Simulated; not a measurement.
Input (B3LYP-D3(BJ)/def2-TZVP):

Input:
```yaml
crystal:
  periodic: [false, false, false]
  atoms:
    - {symbol: Si, position_ang: [-0.00000000, -0.00000000, -1.71358589]}
    - {symbol: C, position_ang: [0.00000000, 0.00000000, 0.00000000]}
    - {symbol: Si, position_ang: [0.00000000, 0.00000000, 1.71358589]}
basis:
  gaussian:
    orbitals: def2-TZVP
hamiltonian:
  xc: b3lyp
  dispersion: d3bj
total_charge: -1
magnetization: {spin_polarized: true, initial_magnetization: 1}
phonons: {temperatures: {t_min: 298.15, t_max: 298.15, t_step: 100}}
```

Output:

```
Functional definition: B3LYP
integrals: 0.03 GiB planned
702 factors; their error is unknown
mean field: 0.38 GiB planned
mean field evaluation 1: about -16787.7342 eV, gradient 2.7e1 eV
mean field evaluation 2: about -16768.5436 eV, gradient 5.6e1 eV
mean field evaluation 4: about -16791.4781 eV, gradient 8.2e-1 eV
mean field evaluation 8: about -16791.5372 eV, gradient 4.8e-2 eV
mean field evaluation 16: about -16791.5372 eV, gradient 3.2e-5 eV
mean field -16791.53724179 eV, -617.0776119232 hartree, gradient 3.2e-5 eV, S^2 0.776586; 1 other end points of the search recorded, 0 dependent functions left out
the calculation of the forces begins
reference -16791.53742144 eV, -617.0776185252 hartree; 18, 17 occupied and 87, 88 virtual orbitals, 702 factors
these checks for a lower state are left out or cut short: stability, starts, cluster_reference, orbital_swaps, neighbouring_geometries, increment
integrals: 0.03 GiB planned
702 factors; their error is unknown
mean field: 0.38 GiB planned
mean field evaluation 32: about -16791.5372 eV, gradient 8.2e-5 eV
mean field -16791.53724047 eV, -617.0776118745 hartree, gradient 1.1e-6 eV, S^2 0.776586; 0 other end points of the search recorded, 0 dependent functions left out
the calculation of the forces begins
reference -16791.53742012 eV, -617.0776184765 hartree; 18, 17 occupied and 87, 88 virtual orbitals, 702 factors
these checks for a lower state are left out or cut short: stability, starts, cluster_reference, orbital_swaps, neighbouring_geometries, increment
integrals: 0.03 GiB planned
702 factors; their error is unknown
mean field: 0.38 GiB planned
mean field -16791.53724047 eV, -617.0776118745 hartree, gradient 1.1e-6 eV, S^2 0.776586; 0 other end points of the search recorded, 0 dependent functions left out
the calculation of the forces begins
reference -16791.53742012 eV, -617.0776184765 hartree; 18, 17 occupied and 87, 88 virtual orbitals, 702 factors
these checks for a lower state are left out or cut short: stability, starts, cluster_reference, orbital_swaps, neighbouring_geometries, increment
integrals: 0.03 GiB planned
702 factors; their error is unknown
mean field: 0.38 GiB planned
mean field -16791.53724145 eV, -617.0776119104 hartree, gradient 1.1e-6 eV, S^2 0.776586; 0 other end points of the search recorded, 0 dependent functions left out
the calculation of the forces begins
reference -16791.53742110 eV, -617.0776185125 hartree; 18, 17 occupied and 87, 88 virtual orbitals, 702 factors
these checks for a lower state are left out or cut short: stability, starts, cluster_reference, orbital_swaps, neighbouring_geometries, increment
integrals: 0.03 GiB planned
702 factors; their error is unknown
mean field: 0.38 GiB planned
mean field -16791.53724145 eV, -617.0776119104 hartree, gradient 1.1e-6 eV, S^2 0.776586; 0 other end points of the search recorded, 0 dependent functions left out
the calculation of the forces begins
reference -16791.53742110 eV, -617.0776185125 hartree; 18, 17 occupied and 87, 88 virtual orbitals, 702 factors
these checks for a lower state are left out or cut short: stability, starts, cluster_reference, orbital_swaps, neighbouring_geometries, increment
integrals: 0.03 GiB planned
702 factors; their error is unknown
mean field: 0.38 GiB planned
mean field -16791.53705792 eV, -617.0776051658 hartree, gradient 2.4e-6 eV, S^2 0.776460; 0 other end points of the search recorded, 0 dependent functions left out
the calculation of the forces begins
reference -16791.53723754 eV, -617.0776117667 hartree; 18, 17 occupied and 87, 88 virtual orbitals, 702 factors
these checks for a lower state are left out or cut short: stability, starts, cluster_reference, orbital_swaps, neighbouring_geometries, increment
integrals: 0.03 GiB planned
702 factors; their error is unknown
mean field: 0.38 GiB planned
mean field evaluation 64: about -16791.4844 eV, gradient 1.6e-1 eV
mean field -16791.53724998 eV, -617.0776122240 hartree, gradient 2.4e-6 eV, S^2 0.776712; 0 other end points of the search recorded, 0 dependent functions left out
the calculation of the forces begins
reference -16791.53742966 eV, -617.0776188272 hartree; 18, 17 occupied and 87, 88 virtual orbitals, 702 factors
these checks for a lower state are left out or cut short: stability, starts, cluster_reference, orbital_swaps, neighbouring_geometries, increment
integrals: 0.03 GiB planned
702 factors; their error is unknown
mean field: 0.38 GiB planned
mean field -16791.53723635 eV, -617.0776117233 hartree, gradient 1.3e-6 eV, S^2 0.776587; 0 other end points of the search recorded, 0 dependent functions left out
the calculation of the forces begins
reference -16791.53741601 eV, -617.0776183253 hartree; 18, 17 occupied and 87, 88 virtual orbitals, 702 factors
these checks for a lower state are left out or cut short: stability, starts, cluster_reference, orbital_swaps, neighbouring_geometries, increment
integrals: 0.03 GiB planned
702 factors; their error is unknown
mean field: 0.38 GiB planned
mean field -16791.53723635 eV, -617.0776117233 hartree, gradient 1.3e-6 eV, S^2 0.776587; 0 other end points of the search recorded, 0 dependent functions left out
the calculation of the forces begins
reference -16791.53741601 eV, -617.0776183253 hartree; 18, 17 occupied and 87, 88 virtual orbitals, 702 factors
these checks for a lower state are left out or cut short: stability, starts, cluster_reference, orbital_swaps, neighbouring_geometries, increment
integrals: 0.03 GiB planned
702 factors; their error is unknown
mean field: 0.38 GiB planned
mean field -16791.53724026 eV, -617.0776118670 hartree, gradient 6.6e-7 eV, S^2 0.776586; 0 other end points of the search recorded, 0 dependent functions left out
the calculation of the forces begins
reference -16791.53741992 eV, -617.0776184690 hartree; 18, 17 occupied and 87, 88 virtual orbitals, 702 factors
these checks for a lower state are left out or cut short: stability, starts, cluster_reference, orbital_swaps, neighbouring_geometries, increment
integrals: 0.03 GiB planned
702 factors; their error is unknown
mean field: 0.38 GiB planned
mean field evaluation 96: about -16791.5372 eV, gradient 6.6e-7 eV
mean field -16791.53724026 eV, -617.0776118670 hartree, gradient 6.6e-7 eV, S^2 0.776586; 0 other end points of the search recorded, 0 dependent functions left out
the calculation of the forces begins
reference -16791.53741992 eV, -617.0776184690 hartree; 18, 17 occupied and 87, 88 virtual orbitals, 702 factors
these checks for a lower state are left out or cut short: stability, starts, cluster_reference, orbital_swaps, neighbouring_geometries, increment
integrals: 0.03 GiB planned
702 factors; their error is unknown
mean field: 0.38 GiB planned
mean field -16791.53708807 eV, -617.0776062739 hartree, gradient 1.8e-6 eV, S^2 0.776582; 0 other end points of the search recorded, 0 dependent functions left out
the calculation of the forces begins
reference -16791.53726772 eV, -617.0776128760 hartree; 18, 17 occupied and 87, 88 virtual orbitals, 702 factors
these checks for a lower state are left out or cut short: stability, starts, cluster_reference, orbital_swaps, neighbouring_geometries, increment
integrals: 0.03 GiB planned
702 factors; their error is unknown
mean field: 0.38 GiB planned
mean field -16791.53708807 eV, -617.0776062739 hartree, gradient 1.8e-6 eV, S^2 0.776582; 0 other end points of the search recorded, 0 dependent functions left out
the calculation of the forces begins
reference -16791.53726772 eV, -617.0776128760 hartree; 18, 17 occupied and 87, 88 virtual orbitals, 702 factors
Total energy: -16791.72586075 eV, -617.0845435420 hartree
Atom 0 at    -0.000000    -0.000000    -1.713586 Å, force    -0.000000    -0.000000    -0.000906 eV/Å
Atom 1 at     0.000000     0.000000     0.000000 Å, force     0.000000    -0.000000     0.000000 eV/Å
Atom 2 at     0.000000     0.000000     1.713586 Å, force    -0.000000     0.000000     0.000906 eV/Å
Dipole moment:     0.000000    -0.000000    -0.000000 e Å
Vibrations: 116.03 218.74 554.05 1162.76 cm⁻¹, zero-point energy 0.127182 eV
```
